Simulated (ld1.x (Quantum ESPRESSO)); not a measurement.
Scattering properties, PAW potential for Md (Z = 101)

mendelevium (Md), PAW, made with ld1.x (Quantum ESPRESSO) 7.5 (PW91, scalar-relativistic). Core [Xe] 4f14 5d10, reference 5f13 6s2 6p6 6d0 7s1 7p0 (charge +1). Waves: 6s (bound): rcut 1.60, rcutus 1.95 bohr; 7s (bound): rcut 1.60, rcutus 1.95 bohr; 6p (bound): rcut 2.15, rcutus 2.25 bohr; 7p (bound, empty): rcut 2.15, rcutus 2.25 bohr; 6d (bound, empty): rcut 1.80, rcutus 2.40 bohr; 6d channel at 2.55 Ry: rcut 1.80, rcutus 2.40 bohr; 5f (bound): rcut 1.20, rcutus 1.45 bohr; 5f channel at -0.4 Ry: rcut 1.20, rcutus 1.45 bohr. Local part: all-electron potential smoothed inside 1.80 bohr (lloc = -1). Core correction: a·sin(br)/r model core, default radius (ld1.x builds one for every PAW set, though the input has nlcc=.false.). Augmentation charge: GAUSS, radius 1.00 bohr.

The phase is arctan(r·u′/u) with u = r·R(r), unwrapped; energies in Ry, scanned from -7 to 5 Ry. A pole is an energy at which the radial function vanishes at the test radius. The pseudo phase is shifted by a multiple of π to meet the all-electron one at the reference energy, and phase errors are pseudo minus all-electron; the curves can meet again beyond the range given. Levels narrower than the energy grid can be missing from the lists of poles.

```tsv
channel	radius (bohr)	reference energy (Ry)	poles, all-electron	poles, pseudo	unbroken range about the reference energy with phases within 0.05 rad	phase error 1 Ry above the reference energy (rad)
s	2.60	-0.71	-5.01, 3.05	-5.01, 3.13	the whole range	+0.001
p	2.60	-0.38	-2.01	-2.01	the whole range	+0.000
d	2.60	-0.45	1.08	1.09	below 4.6	+0.000
f	2.60	-0.91	-0.82, 4.86	-0.82, 4.86	the whole range	-0.000
```

The ghost test of this file was not conclusive. Its overlap operator is not positive definite in a basis up to 400 Ry (lowest eigenvalue s -0.0030), so the file is unfit for use: the generalised eigenproblem breaks down once the basis is large enough, and its test numbers describe a broken file.

Phases in the p channel:

| E (Ry) | all-electron | pseudo |
| --- | --- | --- |
| -7.00 | 1.406 | 1.406 |
| -6.74 | 1.402 | 1.402 |
| -6.48 | 1.397 | 1.397 |
| -6.22 | 1.392 | 1.392 |
| -5.96 | 1.386 | 1.386 |
| -5.70 | 1.379 | 1.380 |
| -5.44 | 1.372 | 1.372 |
| -5.18 | 1.364 | 1.364 |
| -4.92 | 1.355 | 1.355 |
| -4.66 | 1.343 | 1.343 |
| -4.40 | 1.329 | 1.330 |
| -4.14 | 1.312 | 1.312 |
| -3.88 | 1.289 | 1.289 |
| -3.62 | 1.257 | 1.257 |
| -3.36 | 1.206 | 1.206 |
| -3.10 | 1.110 | 1.111 |
| -2.84 | 0.850 | 0.850 |
| -2.58 | -0.364 | -0.364 |
| -2.32 | -1.335 | -1.335 |
| -2.06 | -1.550 | -1.550 |
| -1.80 | -1.640 | -1.640 |
| -1.54 | -1.694 | -1.694 |
| -1.28 | -1.734 | -1.734 |
| -1.02 | -1.770 | -1.770 |
| -0.76 | -1.804 | -1.804 |
| -0.50 | -1.840 | -1.840 |
| -0.24 | -1.881 | -1.881 |
| 0.02 | -1.931 | -1.931 |
| 0.28 | -1.995 | -1.995 |
| 0.54 | -2.083 | -2.083 |
| 0.80 | -2.212 | -2.211 |
| 1.06 | -2.414 | -2.411 |
| 1.32 | -2.742 | -2.736 |
| 1.58 | -3.217 | -3.205 |
| 1.84 | -3.688 | -3.676 |
| 2.10 | -4.013 | -4.002 |
| 2.36 | -4.212 | -4.203 |
| 2.62 | -4.338 | -4.330 |
| 2.88 | -4.423 | -4.416 |
| 3.14 | -4.484 | -4.478 |
| 3.40 | -4.530 | -4.524 |
| 3.66 | -4.566 | -4.560 |
| 3.92 | -4.595 | -4.589 |
| 4.18 | -4.620 | -4.613 |
| 4.44 | -4.640 | -4.634 |
| 4.70 | -4.658 | -4.652 |
| 4.96 | -4.674 | -4.667 |

Cost: the run behind this took 7.6 s on one thread (processor not recorded).
